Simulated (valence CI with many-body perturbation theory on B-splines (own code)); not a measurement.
## E1 transitions of Lr71+

Method: relativistic CI+MBPT: four valence electrons over a frozen Dirac-Fock core [Ar] 3d10, radial functions for each j: 11 s, 11 p, 9 d, 7 f, 5 g, 2 h, 1 i, with the one-electron correlation potential Σ1, the two-electron term Σ2, the three-electron term Σ3, Breit, model QED; selected CI, second order for the rest (own B-spline code, finite nucleus).

The last digits are not significant, and no measured levels were compared; by estimate large intervals hold to a few tenths of a per cent, small ones and those within an open d or f shell to about a per cent.

Lines 101 to 150 of 251 in falling wavelength, among levels below 1800.7 eV, chosen from the strongest by gf and those to the six lowest levels. Wavelengths and rates use the calculated energies. Electric multipoles are in the length gauge, E1 and E2 with the static RPA response of the core. Weak lines are less certain than strong ones. Lines between different terms over intervals too small for the method are left out, as are lines whose strength nearly cancels. The highest levels of a list are the least certain.

Levels are named by their leading jj configuration (3d3/2^4 stands for four electrons in 3d with j = 3/2), which in mixed levels can hold well under half, so a name can repeat and another be missing. Letters in brackets count levels of one name in rising energy.

| λ vac (Å) | Upper | Lower | A (s⁻¹) | S (a.u.) |
| --- | --- | --- | --- | --- |
| 31.87 | (4s 4p1/2 4p3/2 4d5/2) J=2 [d] | (4s 4p1/2 4p3/2^2) J=1 [b] | 1.67e+12 | 1.33e-01 |
| 31.86 | (4s 4p1/2 4p3/2 4d5/2) J=3 [d] | (4s 4p1/2 4p3/2^2) J=2 [b] | 2.13e+12 | 2.38e-01 |
| 31.79 | (4s 4p1/2 4p3/2 4d5/2) J=1 [b] | (4s 4p1/2 4p3/2^2) J=0 | 8.59e+11 | 4.09e-02 |
| 31.70 | (4s 4p1/2 4p3/2 4d5/2) J=3 [a] | (4s 4p1/2 4p3/2^2) J=2 [a] | 1.52e+12 | 1.67e-01 |
| 31.63 | (4s 4p1/2 4p3/2 4d5/2) J=2 [d] | (4s 4p1/2 4p3/2^2) J=2 [b] | 2.78e+11 | 2.17e-02 |
| 31.55 | (4s 4p1/2 4p3/2 4d5/2) J=2 [d] | (4s 4p1/2 4p3/2^2) J=1 [a] | 6.38e+11 | 4.95e-02 |
| 31.24 | (4s^2 4p3/2 4d5/2) J=3 | (4s^2 4p3/2^2) J=2 | 2.75e+12 | 2.89e-01 |
| 31.24 | (4s 4p1/2 4p3/2 4d5/2) J=4 [c] | (4s 4p1/2 4p3/2^2) J=3 | 1.36e+12 | 1.85e-01 |
| 31.16 | (4s 4p1/2 4p3/2 4d5/2) J=3 [b] | (4s 4p1/2 4p3/2^2) J=2 [a] | 4.70e+11 | 4.91e-02 |
| 31.11 | (4s 4p1/2^2 4f5/2) J=2 | (4s 4p1/2^2 4d3/2) J=2 | 1.44e+11 | 1.07e-02 |
| 31.09 | (4s 4p1/2^2 4d5/2) J=2 | (4s 4p1/2^2 4p3/2) J=2 | 1.90e+11 | 1.41e-02 |
| 31.02 | (4s 4p1/2 4p3/2 4d5/2) J=1 [a] | (4s 4p1/2 4p3/2^2) J=2 [a] | 1.95e+11 | 8.61e-03 |
| 31.02 | (4s^2 4p3/2^2) J=0 | (4s 4p1/2^2 4p3/2) J=1 | 2.59e+09 | 3.82e-05 |
| 30.91 | (4s 4p1/2^2 4f5/2) J=3 | (4s 4p1/2^2 4d3/2) J=2 | 9.67e+11 | 9.86e-02 |
| 30.79 | (4s^2 4p3/2 4d5/2) J=1 | (4s^2 4p3/2^2) J=2 | 1.94e+11 | 8.40e-03 |
| 30.69 | (4s^2 4p1/2 4f5/2) J=3 | (4s^2 4p1/2 4d3/2) J=2 | 1.00e+12 | 1.00e-01 |
| 30.60 | (4s 4p1/2^2 4f5/2) J=2 | (4s 4p1/2^2 4d3/2) J=1 | 1.04e+12 | 7.37e-02 |
| 30.44 | (4s^2 4p3/2^2) J=2 | (4s 4p1/2^2 4p3/2) J=2 | 3.41e+05 | 2.37e-08 |
| 30.32 | (4s 4p1/2 4p3/2 4d5/2) J=3 [c] | (4s 4p1/2 4p3/2^2) J=2 [a] | 5.70e+11 | 5.49e-02 |
| 30.08 | (4s 4p1/2 4p3/2 4d5/2) J=3 [d] | (4s 4p1/2 4p3/2^2) J=3 | 1.41e+11 | 1.33e-02 |
| 29.88 | (4s^2 4p1/2 4f5/2) J=2 | (4s^2 4p1/2 4d3/2) J=2 | 1.48e+11 | 9.77e-03 |
| 27.80 | (4s^2 4p1/2 4f7/2) J=3 | (4s^2 4p1/2 4d3/2) J=2 | 7.98e+06 | 5.92e-07 |
| 26.40 | (4s^2 4p1/2 4f5/2) J=2 | (4s 4p1/2^2 4p3/2) J=1 | 8.36e+10 | 3.80e-03 |
| 25.77 | (4s^2 4p1/2 4f5/2) J=3 | (4s 4p1/2^2 4p3/2) J=2 | 5.51e+08 | 3.26e-05 |
| 25.20 | (4s^2 4p1/2 4f5/2) J=2 | (4s 4p1/2^2 4p3/2) J=2 | 1.24e+08 | 4.89e-06 |
| 23.70 | (4s^2 4p1/2 4f7/2) J=3 | (4s 4p1/2^2 4p3/2) J=2 | 2.30e+07 | 1.06e-06 |
| 17.43 | (4p1/2^2 4p3/2^2) J=2 | (4s^2 4p1/2 4d3/2) J=2 | 9.44e+07 | 1.23e-06 |
| 16.63 | (4s 4p1/2 4p3/2^2) J=2 [a] | (4s^2 4p1/2 4p3/2) J=2 | 3.53e+10 | 4.01e-04 |
| 16.62 | (4s 4p1/2 4p3/2 4d5/2) J=2 [a] | (4s^2 4p1/2 4d5/2) J=2 | 1.58e+12 | 1.79e-02 |
| 16.59 | (4s 4p1/2 4p3/2 4d3/2) J=1 [a] | (4s^2 4p1/2 4d3/2) J=2 | 1.17e+11 | 7.91e-04 |
| 16.57 | (4s 4p1/2 4p3/2 4d3/2) J=2 [a] | (4s^2 4p1/2 4d3/2) J=2 | 4.17e+11 | 4.68e-03 |
| 16.49 | (4s 4p1/2 4p3/2^2) J=2 [a] | (4s^2 4p1/2 4p3/2) J=1 | 2.88e+12 | 3.18e-02 |
| 16.47 | (4s 4p1/2 4p3/2 4d3/2) J=3 [a] | (4s^2 4p1/2 4d3/2) J=2 | 2.13e+11 | 3.28e-03 |
| 16.32 | (4s 4p1/2 4p3/2 4d5/2) J=3 [b] | (4s^2 4p1/2 4d5/2) J=3 | 1.78e+12 | 2.67e-02 |
| 16.31 | (4s 4p1/2 4p3/2^2) J=3 | (4s^2 4p1/2 4p3/2) J=2 | 2.38e+12 | 3.57e-02 |
| 16.24 | (4s 4p1/2 4p3/2 4d5/2) J=4 [b] | (4s^2 4p1/2 4d5/2) J=3 | 1.54e+12 | 2.93e-02 |
| 16.20 | (4s 4p1/2 4p3/2 4d5/2) J=2 [b] | (4s^2 4p1/2 4d5/2) J=3 | 1.75e+12 | 1.83e-02 |
| 16.19 | (4p1/2^2 4p3/2^2) J=2 | (4s 4p1/2^2 4p3/2) J=1 | 5.53e+12 | 5.79e-02 |
| 16.09 | (4s 4p1/2 4p3/2 4d5/2) J=3 [c] | (4s^2 4p1/2 4d5/2) J=3 | 3.34e+11 | 4.81e-03 |
| 16.08 | (4p1/2^2 4p3/2 4d3/2) J=2 | (4s 4p1/2^2 4d3/2) J=2 | 1.83e+12 | 1.88e-02 |
| 16.05 | (4s 4p1/2 4p3/2 4d5/2) J=3 [c] | (4s^2 4p1/2 4d5/2) J=2 | 1.08e+13 | 1.54e-01 |
| 16.03 | (4s 4p1/2 4p3/2 4d5/2) J=4 [c] | (4s^2 4p1/2 4d5/2) J=3 | 6.28e+12 | 1.15e-01 |
| 15.99 | (4s 4p1/2 4p3/2^2) J=0 | (4s^2 4p1/2 4p3/2) J=1 | 5.37e+12 | 1.08e-02 |
| 15.95 | (4s 4p1/2 4p3/2 4d3/2) J=1 [d] | (4s^2 4p1/2 4d3/2) J=1 | 6.64e+12 | 3.99e-02 |
| 15.95 | (4s 4p1/2 4p3/2 4d5/2) J=1 [b] | (4s^2 4p1/2 4d5/2) J=2 | 4.01e+12 | 2.41e-02 |
| 15.94 | (4p1/2^2 4p3/2 4d3/2) J=2 | (4s 4p1/2^2 4d3/2) J=1 | 2.33e+12 | 2.33e-02 |
| 15.94 | (4s 4p1/2 4p3/2 4d3/2) J=2 [b] | (4s^2 4p1/2 4d3/2) J=2 | 6.97e+12 | 6.96e-02 |
| 15.91 | (4p1/2^2 4p3/2^2) J=0 | (4s 4p1/2^2 4p3/2) J=1 | 9.76e+12 | 1.94e-02 |
| 15.90 | (4s 4p1/2 4p3/2 4d3/2) J=2 [d] | (4s^2 4p1/2 4d3/2) J=1 | 1.29e+13 | 1.28e-01 |
| 15.86 | (4s 4p1/2 4p3/2 4d3/2) J=0 [b] | (4s^2 4p1/2 4d3/2) J=1 | 8.78e+12 | 1.73e-02 |

Time and hardware: the run behind this took 3.2 min of wall time on one thread of Arm Neoverse V2. The host was shared with other jobs, which can slow a run.
